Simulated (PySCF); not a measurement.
The group X on cyclopropyl-X is varied. Isolated molecules, 0 K electronic values unless said otherwise. One relaxed conformer stands for each flexible species; it need not be the lowest. Strings in code marks are SMILES.

The numbers are results of PBE-D3(BJ)/def2-TZVP // B3LYP-D3(BJ)/def2-TZVP (PySCF), not measurements. All candidates: neutral, multiplicity 1. Delta-SCF ions had no search for a lower state. Excitations are Tamm–Dancoff values on a coarser integration grid. The basis has no diffuse functions, so Rydberg states are missing or too high.

```
Quantity                                 Result
--------------------------------------  -------
vertical ionisation energy (Delta-SCF)  8.97 eV
HOMO–LUMO gap                           5.92 eV
T1 excitation (TDA)                     5.73 eV
```

Identify which member has these values.
(A) `C=CC1CC1` (C–C–C–C torsion 145°)
(B) `NC1CC1`
(C) `CSC1CC1` (C–S–C–C torsion 76°)
(D) `[SiH3]C1CC1`

B, `NC1CC1`. The others give `[SiH3]C1CC1`: 10.07 eV, 7.12 eV, 6.93 eV; `CSC1CC1` (C–S–C–C torsion 76°): 8.24 eV, 5.03 eV, 4.73 eV; `C=CC1CC1` (C–C–C–C torsion 145°): 8.79 eV, 5.17 eV, 4.30 eV
